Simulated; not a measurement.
Input (HF/3-21G): The .json file is the Basis Set Exchange's 3-21G.

Input:
```yaml
crystal:
  periodic: [false, false, false]
  atoms:
    - {symbol: Be, position_ang: [-0.28288233, 0.00600266, 0.16697854]}
    - {symbol: H, position_ang: [0.99306070, -0.60179263, 0.41113741]}
    - {symbol: H, position_ang: [0.13846862, 0.57778200, -1.07905157]}
basis:
  gaussian:
    orbitals: 3-21G.json
hamiltonian:
  xc: {name: HF}
total_charge: 1
magnetization: {spin_polarized: true, initial_magnetization: 1}
phonons: {temperatures: {t_min: 298.15, t_max: 298.15, t_step: 100}}
```

Output:

```
WARN dft: RAYON_NUM_THREADS=1 ignored (pool sized by the plan → 1); use --threads N
Functional definition: HF
integrals: 0.00 GiB planned
179 factors; integrals over basis functions are off by at most 2.6e-4 eV
mean field: 0.04 GiB planned
mean field evaluation 1: about -414.9918 eV, gradient 5.5e0 eV
mean field evaluation 2: about -414.9910 eV, gradient 5.5e0 eV
mean field evaluation 4: about -415.4713 eV, gradient 4.0e-1 eV
mean field evaluation 8: about -415.4764 eV, gradient 2.9e-3 eV
mean field -415.47641615 eV, -15.2684766735 hartree, gradient 2.2e-5 eV, S^2 0.788040; 0 other end points of the search recorded, 0 dependent functions left out
the calculation of the forces begins
reference -415.47641615 eV, -15.2684766735 hartree; 3, 2 occupied and 10, 11 virtual orbitals, 179 factors
these checks for a lower state are left out or cut short: stability, starts, cluster_reference, orbital_swaps, neighbouring_geometries, increment
integrals: 0.00 GiB planned
179 factors; integrals over basis functions are off by at most 2.6e-4 eV
mean field: 0.04 GiB planned
mean field evaluation 16: about -415.4764 eV, gradient 1.8e-6 eV
mean field -415.47640331 eV, -15.2684762018 hartree, gradient 1.8e-6 eV, S^2 0.787944; 0 other end points of the search recorded, 0 dependent functions left out
the calculation of the forces begins
reference -415.47640331 eV, -15.2684762018 hartree; 3, 2 occupied and 10, 11 virtual orbitals, 179 factors
these checks for a lower state are left out or cut short: stability, starts, cluster_reference, orbital_swaps, neighbouring_geometries, increment
integrals: 0.00 GiB planned
179 factors; integrals over basis functions are off by at most 2.6e-4 eV
mean field: 0.04 GiB planned
mean field -415.47640054 eV, -15.2684761000 hartree, gradient 2.9e-6 eV, S^2 0.788136; 0 other end points of the search recorded, 0 dependent functions left out
the calculation of the forces begins
reference -415.47640054 eV, -15.2684761000 hartree; 3, 2 occupied and 10, 11 virtual orbitals, 179 factors
these checks for a lower state are left out or cut short: stability, starts, cluster_reference, orbital_swaps, neighbouring_geometries, increment
integrals: 0.00 GiB planned
179 factors; integrals over basis functions are off by at most 2.6e-4 eV
mean field: 0.04 GiB planned
mean field evaluation 32: about -415.4764 eV, gradient 2.4e-6 eV
mean field -415.47641300 eV, -15.2684765579 hartree, gradient 2.4e-6 eV, S^2 0.787868; 0 other end points of the search recorded, 0 dependent functions left out
the calculation of the forces begins
reference -415.47641300 eV, -15.2684765579 hartree; 3, 2 occupied and 10, 11 virtual orbitals, 179 factors
these checks for a lower state are left out or cut short: stability, starts, cluster_reference, orbital_swaps, neighbouring_geometries, increment
integrals: 0.00 GiB planned
179 factors; integrals over basis functions are off by at most 2.6e-4 eV
mean field: 0.04 GiB planned
mean field -415.47641361 eV, -15.2684765802 hartree, gradient 1.9e-6 eV, S^2 0.788213; 0 other end points of the search recorded, 0 dependent functions left out
the calculation of the forces begins
reference -415.47641361 eV, -15.2684765802 hartree; 3, 2 occupied and 10, 11 virtual orbitals, 179 factors
these checks for a lower state are left out or cut short: stability, starts, cluster_reference, orbital_swaps, neighbouring_geometries, increment
integrals: 0.00 GiB planned
179 factors; integrals over basis functions are off by at most 2.6e-4 eV
mean field: 0.04 GiB planned
mean field -415.47640689 eV, -15.2684763331 hartree, gradient 2.2e-6 eV, S^2 0.788163; 0 other end points of the search recorded, 0 dependent functions left out
the calculation of the forces begins
reference -415.47640689 eV, -15.2684763331 hartree; 3, 2 occupied and 10, 11 virtual orbitals, 179 factors
these checks for a lower state are left out or cut short: stability, starts, cluster_reference, orbital_swaps, neighbouring_geometries, increment
integrals: 0.00 GiB planned
179 factors; integrals over basis functions are off by at most 2.6e-4 eV
mean field: 0.04 GiB planned
mean field -415.47640855 eV, -15.2684763942 hartree, gradient 2.1e-6 eV, S^2 0.787917; 0 other end points of the search recorded, 0 dependent functions left out
the calculation of the forces begins
reference -415.47640855 eV, -15.2684763942 hartree; 3, 2 occupied and 10, 11 virtual orbitals, 179 factors
Total energy: -415.47641615 eV, -15.2684766735 hartree
Atom 0 at    -0.282882     0.006003     0.166979 Å, force     0.000844    -0.000018    -0.000498 eV/Å
Atom 1 at     0.993061    -0.601793     0.411137 Å, force    -0.000464     0.000066     0.000176 eV/Å
Atom 2 at     0.138469     0.577782    -1.079052 Å, force    -0.000380    -0.000049     0.000322 eV/Å
Dipole moment:    -0.495018     0.010504     0.292197 e Å
Vibrations: 498.19 725.80 1742.93 cm⁻¹, zero-point energy 0.183925 eV
```

The blocks after the first are displaced geometries, from whose forces the wavenumbers follow.

The dipole moment of an ion depends on the origin.
